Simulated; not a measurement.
Reactions of `C[O][Al]([F])[O]C`.

Gas-phase electronic energies from the program, PBE0-D4/def2-TZVP geometries. CCSD(T)/CBS is the MP2 limit (def2-TZVPP, def2-QZVPP) plus CCSD(T) − MP2 in def2-TZVPP, frozen cores. This one scheme is used for every species. Functionals use def2-TZVPP. For Ga outer-core shells are correlated without core-valence functions, which leaves a few kJ/mol of doubt a bond. Scalar relativity is left out up to krypton. One conformer a species, not always the lowest.

```tsv
reaction	B97M-V (eV)	revPBE-D4 (eV)	PBE-D4 (eV)	CCSD(T)/def2-SVP (eV)	CCSD(T)/CBS(def2) (eV)
`C[O][Al]([F])[O]C` + `OBF` → `COBF` + `C[O][Al]([OH])[F]`	-0.13	-0.12	-0.12	-0.04	-0.13
`C[O][Al]([F])[O]C` + `C=[C]([AlH2])S` → `C=[C]([AlH2])SC` + `C[O][Al]([OH])[F]`	-0.59	-0.64	-0.62	-0.38	-0.63
`C[O][Al]([F])[O]C` + CH₄ → `C[O][Al]([CH3])[F]` + CH₃OH	1.24	1.13	1.12	1.31	1.24
`C[O][Al]([F])[O]C` + `N[SiH2][GaH2]` → `CN[SiH2][GaH2]` + `C[O][Al]([OH])[F]`	-0.26	-0.32	-0.30	-0.26	-0.31
`C[O][Al]([F])[O]C` + `CB(O)S` → `CSB(C)O` + `C[O][Al]([OH])[F]`	-0.55	-0.60	-0.58	-0.34	-0.60
`C[O][Al]([F])[O]C` + H₂ → `C[O][AlH][F]` + CH₃OH	0.91	0.97	0.94	0.99	1.04
```

Largest T1 diagnostic: 0.013, for `OBF`.

Wall-clock times of runs on species here: PBE0-D4/def2-TZVP vibrational analysis (15 runs), 0.15 s to 4 min each. They ran on 2 to 4 threads of various AMD EPYC and Arm Neoverse processors (where recorded), plus one NVIDIA H100 GPU for one of the runs. Some shared hosts and GPUs; development build.
